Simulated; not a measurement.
The numbers below are computed, except where a source is named.
Species: Rg. Configuration: [Rn] 5f14 6d10 7s1 (a chosen configuration; the ground configuration is not known).

Code: a radial shooting solver on a logarithmic mesh with Libxc functionals. Model: scalar-relativistic Kohn-Sham, PBE, spin-polarised, spherical densities, point nucleus; open shells are filled with parallel spins first (spin-orbit coupling, left out, can overturn this in heavy ions).

Energy parts (Ry):
| part | energy |
|---|---|
| total | -91848.0974 |
| kinetic | 122821.9528 |
| electron-nucleus | -246086.5475 |
| Hartree | 32762.4831 |
| exchange-correlation | -1345.9857 |

Orbitals (lengths in bohr, moments of r in powers of bohr; r(max) is where P^2 peaks):
orbital,occ.,eigenvalue (Ry),<r^2>,<r^4>,<r>,r(max)
1s up,1,-13887.63,0.0001430,6.430e-08,0.009892,0.005326
1s down,1,-13887.63,0.0001430,6.430e-08,0.009892,0.005326
2s up,1,-2815.097,0.002086,7.886e-06,0.04162,0.03465
2s down,1,-2815.097,0.002086,7.886e-06,0.04162,0.03465
2p up,3,-2111.209,0.002181,9.648e-06,0.04206,0.03225
2p down,3,-2111.209,0.002181,9.648e-06,0.04206,0.03225
3s up,1,-751.5290,0.01361,0.0002819,0.1088,0.1004
3s down,1,-751.5284,0.01361,0.0002819,0.1088,0.1004
3p up,3,-563.9450,0.01640,0.0004214,0.1187,0.1093
3p down,3,-563.9445,0.01640,0.0004214,0.1187,0.1093
3d up,5,-451.3628,0.01400,0.0003396,0.1095,0.09051
3d down,5,-451.3623,0.01400,0.0003396,0.1095,0.09051
4s up,1,-213.0329,0.06091,0.005285,0.2322,0.2228
4s down,1,-213.0322,0.06091,0.005285,0.2322,0.2228
4p up,3,-152.5055,0.07746,0.008661,0.2612,0.2499
4p down,3,-152.5046,0.07746,0.008661,0.2612,0.2499
4d up,5,-109.6580,0.08358,0.01055,0.2698,0.2527
4d down,5,-109.6571,0.08358,0.01055,0.2698,0.2527
4f up,7,-69.56752,0.07579,0.009664,0.2564,0.2131
4f down,7,-69.56666,0.07579,0.009664,0.2564,0.2131
5s up,1,-54.34318,0.2361,0.07724,0.4595,0.4450
5s down,1,-54.34221,0.2361,0.07724,0.4595,0.4450
5p up,3,-34.33620,0.3190,0.1430,0.5332,0.5110
5p down,3,-34.33498,0.3189,0.1430,0.5332,0.5110
5d up,5,-18.82718,0.4114,0.2480,0.6028,0.5626
5d down,5,-18.82536,0.4114,0.2480,0.6028,0.5625
6s up,1,-9.36257,0.9979,1.400,0.9463,0.8868
6s down,1,-9.36061,0.9975,1.399,0.9462,0.8869
5f up,7,-4.63023,0.6218,0.6576,0.7302,0.6258
5f down,7,-4.62803,0.6215,0.6563,0.7301,0.6258
6p up,3,-4.12042,1.615,3.836,1.200,1.085
6p down,3,-4.11491,1.609,3.798,1.198,1.085
7s up,1,-0.64471,7.401,88.14,2.550,2.143
7s down,0,-0.59873,7.495,91.57,2.562,2.136
6d up,5,-0.47840,4.144,33.41,1.868,1.449
6d down,5,-0.44970,4.087,32.80,1.855,1.442

The highest occupied level is 6d down at -6.119 eV. The configuration is held as typed, so some empty levels lie below it. Spin moment in Bohr magnetons: 1.

Time and hardware: the calculation behind this took 0.41 s of wall time on one thread (processor not recorded).
